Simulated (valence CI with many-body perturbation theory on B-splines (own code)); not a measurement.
**Energy levels of Md LXXIX**

Level of theory: relativistic CI+MBPT: five valence electrons over a frozen Dirac-Fock core [Ar], a basis of 7 s, 7 p, 8 d, 6 f, 4 g, 1 h functions for each j, with the one-electron correlation potential Σ1 (screened to all orders), the two-electron term Σ2, the three-electron term Σ3, Breit, model QED; selected single and double excitations, second order for the rest, scaled by the run's own slope (own B-spline code, finite nucleus).

The last digits are not significant, and no measured levels were compared; by estimate large intervals hold to a few tenths of a per cent, small ones and those within an open d or f shell to about a per cent. Excitations out of the core, of the other parity, are not computed and may begin above about 383 eV (a cautious bound); beyond it only levels of the ground parity were kept, without lifetimes. Only levels of the ground parity were solved; by the run's estimate the other parity begins above the list, which can be wrong where configurations are misplaced.

Levels 1 to 27 of 27, with energies above the lowest level, (3d3/2^4 3d5/2) J=5/2. "Leading %" is the weight of the configuration and term that name the level; weights of strongly mixed levels are sums over their largest components and can fall short. In the jj column 3d3/2^4 stands for four electrons in 3d with j = 3/2. Lifetimes count E1, E2, E3, M1 and M2 decay at the calculated energies, and are blank where another channel may lead or the interval is too uncertain; long ones can be off by a factor of two.

```
No.  Configuration  Term     J  E (× 10³ cm⁻¹)  Leading %  Lifetime      g               Leading jj
  1            3d5    2D   5/2            0.00         29            1.201    3d3/2^4 3d5/2 (100 %)
  2            3d5    6S   5/2          2335.7         27   2.84 ns  1.293   3d3/2^3 3d5/2^2 (99 %)
  3            3d5    2H  11/2          2450.5         48            1.073  3d3/2^3 3d5/2^2 (100 %)
  4            3d5    4G   7/2          2455.6         29   6.93 ns  1.150  3d3/2^3 3d5/2^2 (100 %)
  5            3d5    4D   3/2          2493.7         36   3.31 ns  1.084  3d3/2^3 3d5/2^2 (100 %)
  6            3d5    2G   9/2          2537.3         39   11.6 μs  1.111  3d3/2^3 3d5/2^2 (100 %)
  7            3d5    2D   5/2          2597.1         43    445 ns  1.106  3d3/2^3 3d5/2^2 (100 %)
  8            3d5    2F   7/2          2643.3         39    106 ns  1.044  3d3/2^3 3d5/2^2 (100 %)
  9            3d5    2S   1/2          2676.5         38   2.95 μs  1.664   3d3/2^3 3d5/2^2 (99 %)
 10            3d5    2D   3/2          2897.3         68   76.1 ns  0.803   3d3/2^3 3d5/2^2 (99 %)
 11            3d5    6S   5/2          4781.6         40            1.330   3d3/2^2 3d5/2^3 (99 %)
 12            3d5    4G  11/2          4867.5         52            1.080  3d3/2^2 3d5/2^3 (100 %)
 13            3d5    4D   7/2          4884.1         52            1.196  3d3/2^2 3d5/2^3 (100 %)
 14            3d5    4G   9/2          4899.3         66            1.128  3d3/2^2 3d5/2^3 (100 %)
 15            3d5    2I  13/2          4910.6        100            1.053  3d3/2^2 3d5/2^3 (100 %)
 16            3d5    4D   1/2          4990.2         80            0.380  3d3/2^2 3d5/2^3 (100 %)
 17            3d5    4P   3/2          5000.1         54            1.140  3d3/2^2 3d5/2^3 (100 %)
 18            3d5    2F   5/2          5000.6         43            1.011  3d3/2^2 3d5/2^3 (100 %)
 19            3d5    2H   9/2          5055.1         54            1.080  3d3/2^2 3d5/2^3 (100 %)
 20            3d5    2G   7/2          5081.4         61            0.965  3d3/2^2 3d5/2^3 (100 %)
 21            3d5    2D   3/2          5113.5         81            0.852   3d3/2^2 3d5/2^3 (99 %)
 22            3d5    4F   5/2          5128.6         66            1.038  3d3/2^2 3d5/2^3 (100 %)
 23            3d5    2G   7/2          5194.9         50            1.011  3d3/2^2 3d5/2^3 (100 %)
 24            3d5    4P   1/2          5207.1         52            1.718   3d3/2^2 3d5/2^3 (98 %)
 25            3d5    2G   9/2          5302.5         82            1.094  3d3/2^2 3d5/2^3 (100 %)
 26            3d5    2P   3/2          5501.1         74            1.162  3d3/2^2 3d5/2^3 (100 %)
 27            3d5    2D   5/2          5561.0         84            1.161  3d3/2^2 3d5/2^3 (100 %)
```

The ionisation energy to 3d4 3P_0 of the next ion comes out as 10407 eV (NIST: 10410 ± 120 eV (theoretical)). All 27 levels together are meant to be complete up to 3089.6 × 10³ cm⁻¹.

Timing: the run behind this needed 39 s of wall time on one thread of Intel Xeon at 2.3 GHz. The host was shared with other jobs.
